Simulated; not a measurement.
Reactions of `BCBC`.

Program: an electronic-structure code. Geometries: PBE0-D4/def2-TZVP. ΔE: electronic, gas phase. CBS: MP2 limit from def2 TZ/QZ plus the TZ coupled-cluster correction, frozen cores. This one scheme is used for every species. Functionals use def2-TZVPP. For Br, Ga outer-core shells are correlated without core-valence functions, which leaves a few kJ/mol of doubt a bond. Scalar relativity is left out up to krypton. Each species was taken in one conformer, which may not be the lowest. Close contacts that the SMILES don't draw, and that count in the energies: Br···B 2.47 Å in `CBCBr`; S···B 2.24 Å in `CBC(C)=S`.

```
                                               reaction  HF/CBS(def2) (kJ/mol)  CCSD/CBS(def2) (kJ/mol)  PBE0-D4 (kJ/mol)  B2PLYP (kJ/mol)  CCSD(T)/CBS(def2) (kJ/mol)
        `BCBC` + `[AlH2][Br]` → `[BH2][AlH2]` + `CBCBr`                    281                      268               262              268                         265
                            `BCBC` + H–F → `CBCF` + BH₃                     89                      124               125              114                         128
                      `BCBC` + `N#CO` → `BCOC#N` + `BC`                     81                      104               110               99                         106
   `BCBC` + `[BH2][AlH][OH]` → `B[O][AlH][BH2]` + `CBC`                   -144                     -125              -122             -131                        -123
                `BCBC` + `CCB(C)F` → `BCB(C)F` + `CBCC`                      3                        2                 1                2                           2
                        `BCBC` + `NBN` → `CBNBN` + `BC`                   -113                     -106              -103             -109                        -106
                  `BCBC` + `CC(O)F` → `BOC(C)F` + `CBC`                   -130                     -119              -114             -124                        -118
`BCBC` + `F[SiH2][GaH2]` → `BCB[SiH2]F` + `[CH3][GaH2]`                     46                       42                47               44                          41
            `BCBC` + `C=NC(C)=S` → `CBC(C)=S` + `BCN=C`                     58                       47                42               45                          44
        `BCBC` + `O[SiH2]OCS` → `BCB(C)O` + `[SiH3]OCS`                    -20                      -19               -24              -23                         -19
```

Largest T1 diagnostic: 0.018, for `CBC(C)=S`.

Wall-clock times of runs on species here (2 to 13 atoms): PBE0-D4/def2-TZVPP single point (29 runs), 0.15 to 10 s each; PBE0-D4/def2-TZVP relaxation (29 runs), 0.76 s to 1.8 min each; CCSD(T)/def2-TZVPP single point (29 runs), 0.25 s to 8.6 min each; PBE0-D4/def2-TZVP vibrational analysis (24 runs), 1.2 s to 3.9 min each. They ran on 2 to 4 threads of various AMD EPYC, Arm Neoverse and Intel Xeon processors (where recorded). Some hosts were shared, so the times are rough. The program was a development build.
